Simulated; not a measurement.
All-electron atom: Ca in [Ar] 4s2.

Calculated with a radial shooting solver on a logarithmic mesh with Libxc functionals: scalar-relativistic Kohn-Sham, PBE, spin-unpolarised, spherical densities, finite nucleus; Fermi nuclear charge, rms radius 3.4776 fm.

Energy parts (hartree):
| part | energy |
|---|---|
| total | -680.32405 |
| kinetic | 684.94539 |
| electron-nucleus | -1615.74294 |
| Hartree | 286.45354 |
| exchange-correlation | -35.98004 |

Orbitals (lengths in bohr, moments of r in powers of bohr; r(max) is where P^2 peaks):
| orbital | occ. | eigenvalue (hartree) | r(max) | <r^2> |
|---|---|---|---|---|
| 1s | 2 | -145.1377 | 0.05028 | 0.007943 |
| 2s | 2 | -15.22781 | 0.2999 | 0.1572 |
| 2p | 6 | -12.30142 | 0.2466 | 0.1330 |
| 3s | 2 | -1.73059 | 0.9938 | 1.543 |
| 3p | 6 | -1.02928 | 1.048 | 1.907 |
| 3d | 0 | -0.07154 | 1.275 | 7.961 |
| 4s | 2 | -0.13841 | 3.398 | 18.55 |
| 4p | 0 | -0.05154 | 4.368 | 34.07 |

The highest occupied level is 4s at -3.766 eV. The electron density at the nucleus is 6193 e/bohr^3 (large components only).

Timing: the calculation behind this needed 0.98 s on one thread (processor not recorded).
